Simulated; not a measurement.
The zinc ion Zn+, configuration [Ar] 3d10 4s1.

All-electron calculation, Dirac Kohn-Sham, PBE, spin-unpolarised, spherical densities, finite nucleus; Fermi nuclear charge, rms radius 3.9283 fm. Program: a radial shooting solver on a logarithmic mesh with Libxc functionals.

Energy parts (eV):
| part | energy |
|---|---|
| total | -48863.811 |
| kinetic | 49771.320 |
| electron-nucleus | -117611.215 |
| Hartree | 20918.004 |
| exchange-correlation | -1941.920 |

Orbitals (lengths in bohr, moments of r in powers of bohr; <r^-3> diverges for s and p1/2):
orbital	occ.	eigenvalue (eV)	<r^-3>	<r^2>
1s1/2	2	-9532.786	-	0.003405
2s1/2	2	-1167.408	-	0.06030
2p1/2	2	-1029.202	-	0.04716
2p3/2	4	-1005.327	769.5	0.04869
3s1/2	2	-138.8605	-	0.5366
3p1/2	2	-95.1206	-	0.5899
3p3/2	4	-92.0612	99.31	0.6082
3d3/2	4	-19.9750	9.700	1.065
3d5/2	6	-19.6159	9.435	1.085
4s1/2	1	-13.9968	-	6.645

The highest occupied level is 4s1/2 at -13.997 eV. Summed over all electrons, <r^2> = 22.52 bohr^2, which gives a Langevin (diamagnetic) susceptibility term of -17.8 x 10^-6 cm^3/mol.

Run on one thread of a shared host, so times are rough (Intel(R) Xeon(R) Platinum 8259CL CPU @ 2.50GHz): 0.15 s of CPU time, 0.15 s wall, 16 iterations on 2259 mesh points.
